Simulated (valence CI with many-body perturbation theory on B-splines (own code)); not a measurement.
Results of a calculation; reference values are marked as such.
Sensitivity of CI+MBPT for No80+

Method: valence CI with perturbative core correlation (CI+MBPT): four valence electrons over a frozen Dirac-Fock core [Ar], a basis of 6 s, 6 p, 5 d, 5 f, 1 g functions for each j, with the one-electron correlation potential Σ1 (screened to all orders), the two-electron term Σ2, the three-electron term Σ3, Breit, model QED; selected single and double excitations, second order for the rest, scaled by the run's own slope (own B-spline code, finite nucleus).

No measured spectrum was set against this ion. As an estimate, large intervals hold to a few tenths of a per cent, small ones and those within an open d or f shell to about a per cent. Only levels of the ground parity were solved; by the run's estimate the other parity begins above the list, which can be wrong where configurations are misplaced.

The reference run has the lowest level (3d3/2^4) J=0 and an ionisation energy of 11201.6 eV. Its largest variational space holds 5004 state functions.

Levels are named by their leading jj configuration (3d3/2^4 stands for four electrons in 3d with j = 3/2), which in mixed levels can hold well under half, so a name can repeat and another be missing.

Changed runs:
A. correlating orbitals by l 3 3 3 3 1 → 5 4 1 4 3
B. orbitals per symmetry with explicit Σ2 and valence Breit (the others get mean screening factors) 5 → 3; Breit term on → off; QED terms on → off
C. scale of Σ1 1 → 0
D. scale of Σ2 1 → 3 (bad on purpose)

Excitation energies of the reference run in cm⁻¹, and shifts in cm⁻¹:

```tsv
Level	Reference	A	B	C	D
(3d3/2^3 3d5/2) J=1	2536940	-48	+42981	-5985	+15910
(3d3/2^3 3d5/2) J=4	2657500	-165	+83980	-5993	+15720
(3d3/2^3 3d5/2) J=2	2729940	-157	+60501	-6038	+9429
(3d3/2^3 3d5/2) J=3	2763480	-161	+63166	-6040	+10314
Ionisation energy (eV)	11201.6	-0.0099	+16.0	-2.9	+19.3
```

Timing: 5 timed runs behind this needed 12 to 16 s of wall time each (median 15 s), on one thread of Arm Neoverse V1. The hosts were shared with other jobs.
